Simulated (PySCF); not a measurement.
The dipole of `CC(=O)C1=C[SiH2]C1([SiH3])[SiH3]` from its density and from atomic charges.

Coordinates (GFN2-xTB, Å) and charges (e) from the PBE0/pcSseg-1 density (PySCF):

```tsv
atom	x	y	z	Mulliken	IAO	Hirshfeld	ESP-fitted
C1	2.894	0.719	0.244	-0.2349	-0.4752	-0.1233	-0.6224
C2	1.419	0.728	0.568	+0.2410	+0.3675	+0.1658	+0.7842
O3	0.955	1.399	1.468	-0.3536	-0.4039	-0.1982	-0.5123
C4	0.560	-0.119	-0.263	-0.1724	-0.0222	-0.0064	-0.1743
C5	0.859	-0.932	-1.298	-0.2571	-0.4176	-0.1312	-0.3782
Si6	-0.933	-1.462	-1.552	+0.7403	+0.7539	+0.3539	+0.5121
C7	-0.926	-0.214	-0.060	-1.0288	-0.7364	-0.2307	-0.2532
Si8	-1.358	-0.925	1.652	+0.5382	+0.5877	+0.2819	+0.2988
Si9	-1.782	1.462	-0.342	+0.5381	+0.5875	+0.2820	+0.3094
H10	3.045	1.048	-0.782	+0.1450	+0.1651	+0.0544	+0.1688
H11	3.427	1.381	0.922	+0.1423	+0.1686	+0.0533	+0.1650
H12	3.283	-0.292	0.340	+0.1449	+0.1651	+0.0544	+0.1690
H13	1.830	-1.118	-1.727	+0.0682	+0.1520	+0.0456	+0.1763
H14	-1.234	-2.860	-1.253	-0.0603	-0.1042	-0.0621	-0.0872
H15	-1.562	-1.016	-2.793	-0.0602	-0.1042	-0.0621	-0.0870
H16	-1.197	0.037	2.735	-0.0353	-0.0989	-0.0729	-0.0472
H17	-2.750	-1.383	1.600	-0.0787	-0.1242	-0.0833	-0.0982
H18	-0.489	-2.085	1.896	-0.0815	-0.1187	-0.0828	-0.0852
H19	-1.224	2.059	-1.565	-0.0815	-0.1186	-0.0827	-0.0886
H20	-3.209	1.197	-0.558	-0.0787	-0.1242	-0.0833	-0.1002
H21	-1.617	2.391	0.768	-0.0352	-0.0989	-0.0728	-0.0496
```

Problem. Form Σ q r in debye for every column and set it beside the full dipole.

Solution. The full density gives (1.38, -1.69, -2.31) D, 3.18 D in size; dipole vectors point from the negative to the positive end.

| scheme | μx | μy | μz | size (D) | share of the full size (%) | angle to the full dipole (°) |
| --- | --- | --- | --- | --- | --- | --- |
| Mulliken | -0.07 | -1.95 | -2.32 | 3.03 | 95 | 27 |
| IAO | -0.30 | -2.39 | -2.80 | 3.69 | 116 | 31 |
| Hirshfeld | 0.95 | -1.41 | -1.89 | 2.54 | 80 | 4 |
| ESP-fitted | 1.34 | -1.69 | -2.31 | 3.16 | 99 | 1 |

Problem. Which set comes closest?

Solution. Length of the difference vector: ESP-fitted 0.04 D, Hirshfeld 0.66 D, Mulliken 1.47 D, IAO 1.89 D. Closest: ESP-fitted. 

Problem. What is left for the Hirshfeld atoms' own dipoles?

Solution. The shares of the density sum to the whole, so what Σ q r misses lies in dipoles about the nuclei. The atomic dipoles sum to (1.38, -1.69, -2.31) − (0.95, -1.41, -1.89) = (0.43, -0.28, -0.42) D, 0.66 D in size.

Problem. With the origin at the mean of the coordinates, (0.000, 0.001, 0.000) Å, which are the largest single terms, by size, of the IAO dipole along the direction of the full one?

Solution. Si6 +5.44, Si9 -3.67, Si8 -3.67, C5 -3.64, O3 +2.71 D; all 21 atoms together +3.18 D. The single terms depend on the origin, their sum doesn't.

Problem. Give the size of the full dipole in other units.

Solution. 3.18 D = 1.249 au = 0.661 e·Å = 10.59 × 10⁻³⁰ C·m.

Isolated species at its GFN2-xTB geometry (one conformer only). GFN2-xTB frequencies show an imaginary mode (38i cm⁻¹), so this geometry is no minimum at that level.

Shape of the structure used: `[CH3:1][C:2](=[O:3])[C:4]1=[CH:5][SiH2:6][C:7]1([SiH3:8])[SiH3:9]`: C1–C2–C4–C5 0°.

The PBE0/pcSseg-1 NMR shielding run behind this (21 atoms in its input) took 1.9 min of wall time on one thread of Arm Neoverse N1, with a peak memory of 1.1 GiB. The host was shared with other jobs, which can slow a run.
